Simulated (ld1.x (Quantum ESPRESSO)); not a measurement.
# PBE RRKJ dataset for As (Z = 33), scalar-relativistic all-electron reference.

ld1.x (Quantum ESPRESSO) 7.5 was run on this input:

```
&input
   title='As', zed=33., rel=1, dft='PBE', iswitch=3,
   config='[Ar] 3d10 4s2 4p2',
   nld=3, rlderiv=1.10, eminld=-17.0, emaxld=5.0, deld=0.04
 /
 &inputp
   pseudotype=2, tm=.false., rho0=0.02, lloc=0,
   nlcc=.false.,
   file_pseudopw='As.UPF', file_wfcaegen='ae.wfc', file_wfcncgen='nc.wfc', file_beta='beta', file_chi='chi'
 /
3
3P  2  1   6.00   0.00  0.80  0.80  0.0
3D  3  2  10.00   0.00  0.95  0.95  0.0
3S  1  0   2.00   0.00  1.00  1.00  0.0
 &test
   configts(1)='3s2 3p6 3d10 4s2 4p2'
 /
```

Command:

```bash
ld1.x < As.in > As.out
```

Output (shortened: banner, matrices, multipoles, cross overlaps and the repeated all-electron block are left out):

```
Program LD1 v.7.5
     --------------------------- All-electron run ----------------------------

     As
     scalar relativistic calculation

     atomic number is 33.00
     dft =PBE   lsd =0 sic =0 latt =0  beta=0.20 tr2=1.0E-14
     Exchange-correlation= PBE
                           (   1   4   3   4   0   0   0)
     mesh =1209 r(mesh) =  99.83237 a.u. xmin = -7.00 dx = 0.01250
     1 Ry =  13.60569312 eV, c = 137.03599908

     n l     nl                  e(Ry)          e(Ha)          e(eV)
     1 0     1S 1( 2.00)      -862.0959      -431.0479    -11729.4121
     2 0     2S 1( 2.00)      -109.9955       -54.9977     -1496.5648
     2 1     2P 1( 6.00)       -96.5381       -48.2690     -1313.4676
     3 0     3S 1( 2.00)       -14.7055        -7.3527      -200.0783
     3 1     3P 1( 6.00)       -10.5433        -5.2717      -143.4494
     3 2     3D 1(10.00)        -3.7043        -1.8521       -50.3991
     4 0     4S 1( 2.00)        -1.7166        -0.8583       -23.3551
     4 1     4P 1( 2.00)        -0.9804        -0.4902       -13.3395

     final scf error:  8.2E-15 reached in  36 iterations

     Etot =   -4520.944389 Ry,   -2260.472195 Ha,  -61510.581986 eV

     Ekin =    4608.048534 Ry,    2304.024267 Ha,   62695.694245 eV
     Encl =  -10874.869791 Ry,   -5437.434895 Ha, -147960.141122 eV
     Eh   =    1912.576711 Ry,     956.288355 Ha,   26021.931798 eV
     Exc  =    -166.699843 Ry,     -83.349921 Ha,   -2268.066907 eV

     normalization and overlap integrals

     s(1S/1S) =  1.000000  <r> =   0.0455  <r2> =    0.0028  r(max) =   0.0296
     s(2S/2S) =  1.000000  <r> =   0.2028  <r2> =    0.0485  r(max) =   0.1701
     s(2P/2P) =  1.000000  <r> =   0.1772  <r2> =    0.0385  r(max) =   0.1358
     s(3S/3S) =  1.000000  <r> =   0.5982  <r2> =    0.4125  r(max) =   0.5239
     s(3P/3P) =  1.000000  <r> =   0.6171  <r2> =    0.4475  r(max) =   0.5239
     s(3D/3D) =  1.000000  <r> =   0.6773  <r2> =    0.5797  r(max) =   0.4740
     s(4S/4S) =  1.000000  <r> =   1.8749  <r2> =    4.0210  r(max) =   1.5936
     s(4P/4P) =  1.000000  <r> =   2.3132  <r2> =    6.2065  r(max) =   1.8984

     ------------------------ End of All-electron run ------------------------

     --------------------- Generating NC pseudopotential ---------------------

      Generating local pot.: lloc=0, matching radius rcloc =   1.0000

      Wfc   3P  rcut= 0.801  Estimated cut-off energy=      280.22 Ry
      This function has    0 nodes for 0 < r <    0.801

      Wfc   3D  rcut= 0.955  Estimated cut-off energy=      258.24 Ry
      This function has    0 nodes for 0 < r <    0.955

     ------------------- End of pseudopotential generation -------------------

     Computing logarithmic derivative in   1.10215
     Computing logarithmic derivative in   1.10215
     Computing the partial wave expansion
       no projector for channel:   0
     R is outside the sphere for l=    1 j= 0.00
     R is outside the sphere for l=    2 j= 0.00

     ---------------------- Testing the pseudopotential ----------------------

     As
     scalar relativistic calculation

     atomic number is 33.00   valence charge is 23.00
     dft =PBE   lsd =0 sic =0 latt =0  beta=0.20 tr2=1.0E-14
     mesh =1209 r(mesh) =  99.83237 xmin = -7.00 dx = 0.01250

     n l     nl             e AE (Ry)        e PS (Ry)    De AE-PS (Ry)
     1 0     3S   1( 2.00)      -14.70548      -14.70546       -0.00002
     2 1     3P   1( 6.00)      -10.54334      -10.54334        0.00000
     3 2     3D   1(10.00)       -3.70427       -3.70429        0.00002
     2 0     4S   1( 2.00)       -1.71657       -1.95492        0.23836  !
     3 1     4P   1( 2.00)       -0.98044       -1.03067        0.05023  !

     eps = 8.6E-15  iter = 25

     Etot =   -4520.944389 Ry,   -2260.472195 Ha,  -61510.581986 eV
     Etotps =  -661.023511 Ry,    -330.511756 Ha,   -8993.683043 eV

     Ekin =     375.341649 Ry,     187.670824 Ha,    5106.783290 eV
     Encl =   -1376.812949 Ry,    -688.406474 Ha,  -18732.494466 eV
     Ehrt =     541.413078 Ry,     270.706539 Ha,    7366.300194 eV
     Ecxc =     -52.729213 Ry,     -26.364607 Ha,    -717.417497 eV
     Epseu=    -148.236076 Ry,     -74.118038 Ha,   -2016.854564 eV

     ---------------------- End of pseudopotential test ----------------------
```

Generation and configuration tests took about 3.1 s on one core of a shared server CPU.

Transferability test of the new file with ld1.x, input:

```
&input
   title='As', zed=33., rel=1, dft='PBE', iswitch=2,
   config='[Ar] 3d10 4s2 4p2'
 /
 &test
   file_pseudo='As.UPF', nconf=8,
   configts(1)='3s2 3p6 3d10 4s2 4p2',
   configts(2)='3s2 3p6 3d10 4s2 4p3',
   configts(3)='3s2 3p6 3d10 4s2 4p1',
   configts(4)='3s2 3p6 3d10 4s2 4p0',
   configts(5)='3s2 3p6 3d10 4s2 4p3.3',
   configts(6)='3s2 3p6 3d10 4s1 4p4',
   configts(7)='3s2 3p6 3d10 4s1 4p3',
   configts(8)='3s1 3p6 3d10 4s2 4p3'
 /
```

```bash
ld1.x < As.test.in > As.test.out
```

Pseudopotential blocks of its output, shortened (energy terms left out):

```
     ---------------------- Testing the pseudopotential ----------------------

     n l     nl             e AE (Ry)        e PS (Ry)    De AE-PS (Ry)
     1 0     3S   1( 2.00)      -14.70548      -14.70546       -0.00002
     2 1     3P   1( 6.00)      -10.54334      -10.54334        0.00000
     3 2     3D   1(10.00)       -3.70427       -3.70429        0.00002
     2 0     4S   1( 2.00)       -1.71657       -1.95492        0.23836  !
     3 1     4P   1( 2.00)       -0.98044       -1.03067        0.05023  !

     eps = 3.5E-15  iter = 21

     Etot =   -4520.944389 Ry,   -2260.472195 Ha,  -61510.581986 eV
     Etotps =  -661.023513 Ry,    -330.511756 Ha,   -8993.683063 eV

     ---------------------- End of pseudopotential test ----------------------

          ---------------------- Testing the pseudopotential ----------------------

     n l     nl             e AE (Ry)        e PS (Ry)    De AE-PS (Ry)
     1 0     3S   1( 2.00)      -13.98721      -13.95643       -0.03078  !
     2 1     3P   1( 6.00)       -9.82512       -9.79458       -0.03054  !
     3 2     3D   1(10.00)       -2.98741       -2.95698       -0.03043  !
     2 0     4S   1( 2.00)       -1.06528       -1.26611        0.20082  !
     3 1     4P   1( 3.00)       -0.38182       -0.40776        0.02594  !

     eps = 7.7E-15  iter = 21

     Etot =   -4521.616832 Ry,   -2260.808416 Ha,  -61519.731037 eV
     Etotps =  -661.733882 Ry,    -330.866941 Ha,   -9003.348132 eV
     dEtot_ae =      -0.672443 Ry
     dEtot_ps =      -0.710369 Ry,   Delta E=       0.037927 Ry

     ---------------------- End of pseudopotential test ----------------------

          ---------------------- Testing the pseudopotential ----------------------

     n l     nl             e AE (Ry)        e PS (Ry)    De AE-PS (Ry)
     1 0     3S   1( 2.00)      -15.55695      -15.59138        0.03442  !
     2 1     3P   1( 6.00)      -11.39456      -11.42841        0.03385  !
     3 2     3D   1(10.00)       -4.55237       -4.58590        0.03352  !
     2 0     4S   1( 2.00)       -2.45831       -2.74104        0.28273  !
     3 1     4P   1( 1.00)       -1.66610       -1.74353        0.07742  !

     eps = 3.2E-15  iter = 21

     Etot =   -4519.627442 Ry,   -2259.813721 Ha,  -61492.664003 eV
     Etotps =  -659.642790 Ry,    -329.821395 Ha,   -8974.897374 eV
     dEtot_ae =       1.316947 Ry
     dEtot_ps =       1.380723 Ry,   Delta E=      -0.063775 Ry

     ---------------------- End of pseudopotential test ----------------------

          ---------------------- Testing the pseudopotential ----------------------

     n l     nl             e AE (Ry)        e PS (Ry)    De AE-PS (Ry)
     1 0     3S   1( 2.00)      -16.51665      -16.58957        0.07292  !
     2 1     3P   1( 6.00)      -12.35369      -12.42495        0.07126  !
     3 2     3D   1(10.00)       -5.50623       -5.57647        0.07024  !
     2 0     4S   1( 2.00)       -3.26556       -3.59985        0.33429  !
     3 1     4P   1( 0.00)       -2.41608       -2.52443        0.10835  !

     eps = 5.1E-15  iter = 24

     Etot =   -4517.591313 Ry,   -2258.795657 Ha,  -61464.961066 eV
     Etotps =  -657.513870 Ry,    -328.756935 Ha,   -8945.931940 eV
     dEtot_ae =       3.353076 Ry
     dEtot_ps =       3.509643 Ry,   Delta E=      -0.156567 Ry

     ---------------------- End of pseudopotential test ----------------------

          ---------------------- Testing the pseudopotential ----------------------

     n l     nl             e AE (Ry)        e PS (Ry)    De AE-PS (Ry)
     1 0     3S   1( 2.00)      -13.80452      -13.76539       -0.03914  !
     2 1     3P   1( 6.00)       -9.64243       -9.60354       -0.03889  !
     3 2     3D   1(10.00)       -2.80484       -2.76606       -0.03878  !
     2 0     4S   1( 2.00)       -0.89417       -1.08536        0.19119  !
     3 1     4P   1( 3.30)       -0.22500       -0.24433        0.01934  !

     eps = 3.6E-15  iter = 25

     Etot =   -4521.707525 Ry,   -2260.853762 Ha,  -61520.964971 eV
     Etotps =  -661.831372 Ry,    -330.915686 Ha,   -9004.674552 eV
     dEtot_ae =      -0.763135 Ry
     dEtot_ps =      -0.807860 Ry,   Delta E=       0.044724 Ry

     ---------------------- End of pseudopotential test ----------------------

          ---------------------- Testing the pseudopotential ----------------------

     n l     nl             e AE (Ry)        e PS (Ry)    De AE-PS (Ry)
     1 0     3S   1( 2.00)      -14.11229      -14.13125        0.01896  !
     2 1     3P   1( 6.00)       -9.94968       -9.96746        0.01778  !
     3 2     3D   1(10.00)       -3.10880       -3.12289        0.01409  !
     2 0     4S   1( 1.00)       -1.12970       -1.35388        0.22417  !
     3 1     4P   1( 4.00)       -0.42908       -0.46567        0.03659  !

     eps = 5.9E-15  iter = 21

     Etot =   -4520.924689 Ry,   -2260.462344 Ha,  -61510.313946 eV
     Etotps =  -660.860407 Ry,    -330.430203 Ha,   -8991.463888 eV
     dEtot_ae =       0.019701 Ry
     dEtot_ps =       0.163106 Ry,   Delta E=      -0.143406 Ry

     ---------------------- End of pseudopotential test ----------------------

          ---------------------- Testing the pseudopotential ----------------------

     n l     nl             e AE (Ry)        e PS (Ry)    De AE-PS (Ry)
     1 0     3S   1( 2.00)      -14.83143      -14.88650        0.05507  !
     2 1     3P   1( 6.00)      -10.66872      -10.72228        0.05356  !
     3 2     3D   1(10.00)       -3.82638       -3.87593        0.04955  !
     2 0     4S   1( 1.00)       -1.78309       -2.04852        0.26542  !
     3 1     4P   1( 3.00)       -1.03360       -1.09884        0.06523  !

     eps = 5.4E-15  iter = 24

     Etot =   -4520.201533 Ry,   -2260.100767 Ha,  -61500.474919 eV
     Etotps =  -660.086431 Ry,    -330.043216 Ha,   -8980.933416 eV
     dEtot_ae =       0.742856 Ry
     dEtot_ps =       0.937082 Ry,   Delta E=      -0.194226 Ry

     ---------------------- End of pseudopotential test ----------------------

          ---------------------- Testing the pseudopotential ----------------------

     n l     nl             e AE (Ry)        e PS (Ry)    De AE-PS (Ry)
     1 0     3S   1( 1.00)      -15.64535      -15.60830       -0.03705  !
     2 1     3P   1( 6.00)      -11.46602      -11.41661       -0.04941  !
     3 2     3D   1(10.00)       -4.57823       -4.51819       -0.06004  !
     2 0     4S   1( 2.00)       -1.92780       -2.21548        0.28768  !
     3 1     4P   1( 3.00)       -1.12070       -1.17771        0.05701  !

     eps = 1.3E-15  iter = 21

     Etot =   -4506.823705 Ry,   -2253.411853 Ha,  -61318.460290 eV
     Etotps =  -646.970687 Ry,    -323.485344 Ha,   -8802.484627 eV
     dEtot_ae =      14.120684 Ry
     dEtot_ps =      14.052826 Ry,   Delta E=       0.067858 Ry

     ---------------------- End of pseudopotential test ----------------------
```
